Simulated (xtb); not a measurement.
Here is a job for xtb.
```
$ xtb mol.xyz --gfn 2 --chrg -1 --opt vtight --json

# file mol.xyz
7

C      1.04529978     0.12132955    -0.23196937
N      0.09955327     1.07034892     0.10902645
C     -1.01155787     0.19707644     0.23525920
N     -0.73467011    -1.09134338    -0.00640137
N      0.64680417    -1.13771136    -0.25722795
H      2.07406094     0.35144395    -0.33555718
H     -1.99436774     0.56403229     0.39361476
```

**Question.** What is the computed HOMO-LUMO gap (GFN2-xTB (xtb))?

**Answer.** 4.95 eV

**Question.** Estimate the total energy at the end of the optimisation that GFN2-xTB returns for this input.

**Answer.** -14.2613 Eh
